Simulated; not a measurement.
Values are calculated unless marked as measured or tabulated.
All-electron atom: Am XXXV in [Kr] 4d10 4f13.5 5s1 5d0.5 (fractional occupations, a model configuration). Code: a radial shooting solver on a logarithmic mesh with Libxc functionals. Model: non-relativistic Kohn-Sham, PBE, spin-polarised, spherical densities, point nucleus; open shells are filled with parallel spins first (spin-orbit coupling, left out, can overturn this in heavy ions); relativity is left out, which matters for an element this heavy.

Normalised radial functions P(r) = r R(r), r in bohr:

```
   r/bohr * 4f up, o 5s up, + 5s down (the largest magnitude, 1.88, reaches the edge; | marks zero, & curves that meet)
 0.001511                             * &
 0.001731                             * &
 0.001967                             * &
 0.002236                             * &
 0.002562                             *  &
 0.002911                             *  &
 0.003336                             *  &
 0.003791                             *  &
 0.004309                             *   &
 0.004936                             *   &
  0.00561                             *   &
 0.006428                             *   &
 0.007306                             *   &
 0.008303                             *   &
 0.009513                             *   &
  0.01081                             *   &
  0.01239                             *   &
  0.01408                             *  &
    0.016                             * &
  0.01833                             *&
  0.02083                             &
  0.02387                           & *
  0.02713                          &  *
  0.03083                        &    *
  0.03533                       &     |*
  0.04015                      &      |*
  0.04563                      &      |*
  0.05228                       &     | *
  0.05942                        &    | *
  0.06808                           & |   *
  0.07737                             |&   *
  0.08794                             |    & *
   0.1007                             |       &*
   0.1145                             |         & *
   0.1312                             |         &    *
   0.1491                             |       &         *
   0.1695                             |  &                 *
   0.1942                          &  |                       *
   0.2207                    &        |                         *
   0.2528                &            |                          *
   0.2873               &             |                          *
   0.3266                  &          |                        *
   0.3741                         &   |                     *
   0.4252                             |    &             *
   0.4872                             |             &
   0.5537                             |         *         &
   0.6293                             |      *               &
    0.721                             |   *                &
   0.8195                             | *             &
   0.9388                             |*         &
    1.067                             *     &
    1.213                             *  &
    1.389                             *&
    1.579                             &
    1.809                             &
    2.056                             &
```

4f up: eigenvalue -1473.2 eV, 0 radial nodes, <r> = 0.315 bohr, 90 % of the charge inside 0.479 bohr. 5s up: eigenvalue -1135.6 eV, 4 radial nodes at r = 0.0202, 0.0745, 0.183, 0.398 bohr, <r> = 0.635 bohr, 90 % of the charge inside 0.880 bohr. 5s down (empty): eigenvalue -1130.6 eV, 4 radial nodes at r = 0.0202, 0.0745, 0.183, 0.397 bohr, <r> = 0.634 bohr, 90 % of the charge inside 0.879 bohr.

Time and hardware: the calculation behind this took 0.2 s (wall time) on one thread (processor not recorded).
